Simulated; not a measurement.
Reactions of BFH₆OSi₂, SMILES `FBO[SiH2][SiH3]`.

Computed with an electronic-structure code on PBE0-D4/def2-TZVP structures; ΔE is electronic, products minus reactants. CBS: MP2 limit from def2 TZ/QZ plus the TZ coupled-cluster correction, frozen cores. This one scheme is used for every species. DFT in def2-TZVPP. def2 core potentials past Kr. For Br, I, Se outer-core shells are correlated without core-valence functions, which leaves a few kJ/mol of doubt a bond. Scalar relativity is left out up to krypton. One conformer a species, not always the lowest.

```csv
reaction,PBE-D4 (eV),ωB97X-V (eV),B2PLYP (eV),PBE0-D4 (eV)
`FBO[SiH2][SiH3]` + H₂O → `OBO[SiH2][SiH3]` + H–F,0.12,0.16,0.16,0.12
`FBO[SiH2][SiH3]` + `C[NH][AlH][F]` → `C[N]([SiH3])[AlH][F]` + `FBO[SiH3]`,-0.33,-0.50,-0.56,-0.39
`FBO[SiH2][SiH3]` + `C=O` → `O=CBF` + `O[SiH2][SiH3]`,1.66,1.71,1.73,1.70
`FBO[SiH2][SiH3]` → `B[Si](O)(F)[SiH3]`,1.80,1.84,1.90,1.83
`FBO[SiH2][SiH3]` + `C=N` → `C=NBF` + `O[SiH2][SiH3]`,0.51,0.69,0.64,0.58
`FBO[SiH2][SiH3]` + HI → `[SiH3][SiH2]I` + `OBF`,-0.19,-0.06,-0.05,-0.19
`FBO[SiH2][SiH3]` → `B[SiH2]O[SiH2]F`,0.90,0.66,0.64,0.80
`FBO[SiH2][SiH3]` + `O[SiH2]O[SiH2]S` → `O[SiH2]OBF` + `[SiH3][SiH2]O[SiH2]S`,0.07,0.08,0.06,0.07
`FBO[SiH2][SiH3]` + `B[SiH2]Br` → `B[SiH2]OBF` + `[SiH3][SiH2]Br`,-0.02,-0.01,-0.03,-0.02
`FBO[SiH2][SiH3]` + `CC[SeH]` → `CC[Se]BF` + `O[SiH2][SiH3]`,0.67,0.82,0.82,0.74
```

Problem. Give the CCSD(T)/CBS values in the same order. (Best estimate.)

Solution. The program gave: 0.14, -0.55, 1.71, 1.82, 0.71, -0.12, 0.58, 0.07, -0.02, 0.77 eV.

Largest T1 diagnostic: 0.015, for `C=O`.

Wall-clock times of runs on species here (2 to 13 atoms): PBE-D4/def2-TZVPP single point (25 runs), 0.2 to 4.1 s each on 2 to 4 threads; CCSD(T)/def2-TZVPP single point (25 runs), 0.25 s to 16 min each on 2 to 4 threads, plus one NVIDIA H100 GPU for 2 of the runs. They ran on various AMD EPYC, Arm Neoverse and Intel Xeon processors (where recorded). Some hosts and some GPUs were shared, and the program was a development build.
